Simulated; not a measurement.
Species: Cm LIII. Configuration: [Kr] 4d8 (the NIST ground configuration).

Method: Dirac Kohn-Sham, PBE, spin-unpolarised, spherical densities, point nucleus; open shells are shared between the two j in proportion to 2j + 1; computed with a radial shooting solver on a logarithmic mesh with Libxc functionals.

Energy parts (hartree):
| part | energy |
|---|---|
| total | -29435.0088 |
| kinetic | 37547.3348 |
| electron-nucleus | -72642.9704 |
| Hartree | 6069.4697 |
| exchange-correlation | -408.8428 |

Orbitals (lengths in bohr, moments of r in powers of bohr; <r^-3> diverges for s and p1/2):
| orbital | occ. | eigenvalue (hartree) | <r^-3> | <r^4> | <r^2> |
|---|---|---|---|---|---|
| 1s1/2 | 2 | -4824.504 | - | 1.549e-07 | 0.0002309 |
| 2s1/2 | 2 | -994.3717 | - | 0.00002055 | 0.003378 |
| 2p1/2 | 2 | -963.1178 | - | 0.00001162 | 0.002307 |
| 2p3/2 | 4 | -788.7108 | 41310 | 0.00002364 | 0.003467 |
| 3s1/2 | 2 | -324.6543 | - | 0.0007031 | 0.02155 |
| 3p1/2 | 2 | -310.8010 | - | 0.0005905 | 0.01927 |
| 3p3/2 | 4 | -269.3414 | 10700 | 0.0009705 | 0.02501 |
| 3d3/2 | 4 | -248.3524 | 1906 | 0.0006007 | 0.01862 |
| 3d5/2 | 6 | -240.1258 | 1432 | 0.0006894 | 0.02011 |
| 4s1/2 | 2 | -145.1694 | - | 0.01088 | 0.08816 |
| 4p1/2 | 2 | -138.9510 | - | 0.01055 | 0.08600 |
| 4p3/2 | 4 | -125.6931 | 3555 | 0.01540 | 0.1045 |
| 4d3/2 | 3.2 | -116.3110 | 630.3 | 0.01387 | 0.09721 |
| 4d5/2 | 4.8 | -113.6906 | 465.3 | 0.01526 | 0.1022 |

The highest occupied level is 4d5/2 at -3093.7 eV. The density falls to 0.001 e/bohr^3 at r = 0.84 bohr. Summed over all electrons, <r^2> = 1.970 bohr^2, which gives a Langevin (diamagnetic) susceptibility term of -1.56 x 10^-6 cm^3/mol.

The run behind this took 0.08 s on one thread (processor not recorded).
